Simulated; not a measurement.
`[CH3][Al]([CH3])[OH]` + `COB(O)F` → `C[O][Al]([CH3])[OH]` + `CB(O)F`  (redistribution)

Computed with an electronic-structure code on PBE0-D4/def2-TZVP structures; ΔE is electronic, products minus reactants. CCSD(T)/CBS is the MP2 limit (def2-TZVPP, def2-QZVPP) plus CCSD(T) − MP2 in def2-TZVPP, frozen cores. DFT in def2-TZVPP. One conformer a species, not always the lowest.

| level | ΔE (kJ/mol) |
| --- | --- |
| revPBE-D4 | -20.1 |
| BLYP-D4 | -23.9 |
| ωB97M-V | -20.0 |
| BLYP | -24.1 |
| MP2/def2-SVP | -17.0 |
| HF/def2-TZVPP | -21.3 |
| CCSD/def2-TZVPP | -21.9 |
| HF/CBS(def2) | -21.7 |

Problem. What does CCSD(T)/CBS give? (Estimate.)

Solution. The calculation gave: -21.5 kJ/mol. The listed levels differ from it by 1.4, -2.4, 1.5, -2.6, 4.5, 0.2, -0.4, -0.2 kJ/mol.

Largest T1 diagnostic among the species: 0.012.

Leaving LDA and LC-ωPBE aside and taking each functional with its dispersion term where it has one, the values, not all of them listed here, spread over 6.0 kJ/mol, from BLYP-D4 to HSE06-D4. LDA lies +5.8 kJ/mol from PBE without D4. At CCSD(T), def2-SVP lies +5.6 kJ/mol from the extrapolated value and def2-TZVPP +0.1 kJ/mol.

CCSD(T)/CBS has its own doubt, a few kJ/mol and more with outer-core shells, so smaller differences from it don't rank the levels.

Wall-clock times of runs on species here (8 to 12 atoms): revPBE-D4/def2-TZVPP single point (4 runs), 1.8 to 4.5 s each; CCSD(T)/def2-TZVPP single point (4 runs), 81 s to 3.5 min each. They ran on 2 to 4 threads of Arm Neoverse V2 (where recorded). Some hosts were shared with other jobs. The program was a development build.
